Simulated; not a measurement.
Species: SiS (charge 0, triplet). SMILES: [Si]=S
Coordinates optimised at B3LYP-D3(BJ)/def2-TZVP:
```xyz
2

Si     0.0000     0.0000    -1.1689
S      0.0000     0.0000     1.0227
```
Charge 0, spin multiplicity 3. This triplet is an excited state: the ground state of SiS is a closed-shell singlet, with a much smaller electron affinity than the values below.

Wanted: vertical electron affinity (to the doublet state of charge -1; a negative value means that the extra electron is unbound and the number depends on the basis; each state is the SCF solution reached for its spin), in eV. Conventions: valence correlation only, UHF/UKS for unpaired electrons, spin-orbit terms neglected. No relativistic terms. Rows without aug- sets lack part of the diffuse shells that anions need, so they hang on the basis. CBS marks a two-point X^-3 extrapolation of the correlation energy; Hartree-Fock from the larger set.

```csv
level,program,vertical electron affinity (eV),minus last row
wB97X-V/def2-TZVPD,unnamed code,3.25,-0.24
CCSD/def2-SVPD,unnamed code,3.00,-0.49
CCSD/aug-cc-pV(Q+d)Z,unnamed code,3.24,-0.25
"CCSD/CBS(aug-cc-pV(T+d)Z,aug-cc-pV(Q+d)Z)",unnamed code,3.28,-0.21
CCSD(T)/aug-cc-pV(D+d)Z,unnamed code,3.23,-0.26
"CCSD(T)/CBS(def2-TZVPPD,def2-QZVPPD)",unnamed code,3.46,-0.03
"CCSD(T)/CBS(aug-cc-pV(T+d)Z,aug-cc-pV(Q+d)Z)",unnamed code,3.49,0.00
```
